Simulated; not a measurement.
## A basis-limit estimate, worked out

An elementary step of CH7ClOSi, closed shell (CH₅ClOSi ([CH3][O][SiH2][Cl]) + H₂ → CH₆OSi ([CH3][O][SiH3]) + HCl; Si–Cl, H–H broken or loosened, Si–H, Cl–H formed or tightened). “Start” and “end” are the PBE0-D4/def2-TZVP structures reached by relaxing down either side of its saddle point, with the molecules still in contact.

Computed with an electronic-structure code (basis: def2-TZVPP and def2-QZVPP); correlated methods freeze the cores.

Energies in eV:

| quantity | end | start |
| --- | --- | --- |
| Hartree–Fock, triple zeta (X = 3) | -23547.10537 | -23547.97045 |
| Hartree–Fock, quadruple zeta (X = 4) | -23547.87677 | -23548.74431 |
| MP2 correlation, X = 3 | -20.43812 | -20.56749 |
| MP2 correlation, X = 4 | -22.07882 | -22.23957 |
| CCSD(T) correlation, X = 3 | -22.74259 | -22.77642 |

(1) Work out the step energy at the basis limit: extrapolate Hartree–Fock as E(X) = E∞ + A exp(−7.88 √X) and the MP2 correlation as E(X) = E∞ + B X^−2.97 (the exponents that Neese and Valeev fitted for def2-TZVPP and QZVPP), then add CCSD(T) − MP2 in triple zeta.

The T1 diagnostic stays at or below 0.013.

Answers

(1) Each step is linear, so take the differences first (end − start): Hartree–Fock 0.86508 (X = 3) and 0.86754 (X = 4); MP2 correlation 0.12937 and 0.16075; CCSD(T) correlation 0.03383.
Two points give E∞ = E(4) + w [E(4) − E(3)], with w = 1/(exp(7.88 (2 − √3)) − 1) = 0.1377 for Hartree–Fock and w = 1/((4/3)^2.97 − 1) = 0.7407 for the correlation.
Hartree–Fock: 0.86754 + 0.1377 × 0.00246 = 0.8679 eV.
MP2 correlation: 0.16075 + 0.7407 × 0.03138 = 0.1840 eV.
CCSD(T) − MP2: 0.03383 − 0.12937 = -0.0955 eV.
Sum: 0.8679 + 0.1840 + (-0.0955) = 0.9564 eV, or 22.06 kcal/mol. Plain CCSD(T) in triple zeta gives 0.8989 eV, so the larger basis shifts the result by 0.0575 eV.

Labels in which every atom is bracketed show which atoms are joined, not bond orders.

For scale, one of the runs: CCSD(T)/def2-TZVPP, 244 basis functions, launched by `dft run in.yaml --threads 4 --pin off --events-out ev --progress --plain --max-ram 9574MiB`. Time: 2.2 min of wall clock on 4 CPU threads of an AMD EPYC 7R43; the host was shared. Peak host memory: 4.7 GiB.
